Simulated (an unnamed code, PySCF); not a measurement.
Gas-phase reaction R1 + R2 → P1, each structure at its B3LYP-D3(BJ)/def2-TZVP stationary point, reached from a drawn start (curvature not checked).
P1, H2O3S (SMILES O.O=[S+][O-]) (charge 0, multiplicity 1):
```xyz
6

O      1.23456    -1.42341     0.48283
S     -0.00003    -1.45013    -0.25964
O     -1.23436    -1.42317     0.48327
O     -0.00012     1.24086    -0.57276
H      0.76928     1.52812    -0.06711
H     -0.76933     1.52772    -0.06659
```
R1: H2O (SMILES O), charge 0, multiplicity 1.
R2: SO2 (SMILES O=S=O), charge 0, multiplicity 1.

P less R. No zero-point or thermal terms. One arrangement of each flexible species, with no search for the lowest. No counterpoise correction.

Correlated levels freeze the cores. CBS: X⁻³ extrapolation of the correlation energy, Hartree–Fock from the larger set.

Run with the unnamed code (Gaussian orbitals); PySCF for the D3/D4 terms. Each number belongs to the level named beside it.

Question: Predict the reaction energy from MP2/CBS(aug-cc-pV(T+d)Z, aug-cc-pV(Q+d)Z) + ΔCCSD(T)/aug-cc-pV(T+d)Z.

Answer: -4.3 kcal/mol

Question: What reaction energy does B2PLYP-D4/def2-TZVPPD give?

Answer: -4.2 kcal/mol

Question: Give the reaction energy at the level HF/aug-cc-pV(Q+d)Z.

Answer: -2.9 kcal/mol

The unnamed code is a quantum-chemistry and plane-wave program.
